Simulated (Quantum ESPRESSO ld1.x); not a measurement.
The numbers below are computed, except where a source is named.
One sound ld1.x (Quantum ESPRESSO 7.5) input for neutral mendelevium gives E = -35636.815 hartree in 30 iterations:

```
 &input
    zed=101.0,
    iswitch=1,
    rel=1,
    lsd=1,
    dft='PW',
    config='[Rn] 5f13 7s2',
    verbosity='high',
    prefix='ld1',
    max_out_wfc=37,
    file_charge='ld1.rho',
 /
```

Changed or added lines, one case at a time, and what came of them:

- lsd=2: refused. The program stops in ld1_readin with "lsd not correct": lsd takes 0 or 1.
- noscf=.true.: refused. The program stops in ld1_readin with "hydrogenic levels available only with lsd=0": noscf gives hydrogenic levels and needs lsd = 0.
- config='[Rn] 5f13 7s2 1s1': refused. The program stops in occ_spin with "wrong occupations": the bracketed core already holds 1s.
- rel=2: refused. The program stops in ld1_readin with "local spin density and spin-orbit not allowed": spin polarisation goes with rel = 0 or 1 alone.
- config='[Rn] 5f13 7s2 7s3': refused. The program stops in el_config with "wrong occupancy:3": an s shell holds at most 2 electrons.
- dft='HF': refused. The program stops in ld1_setup with "HF not implemented yet": ld1.x has no Hartree-Fock; KLI and OEP are its exact-exchange options.
- config='[Rn] 5f13 7s': refused. The program stops in el_config with "no occupancy field?": each term needs its occupation.
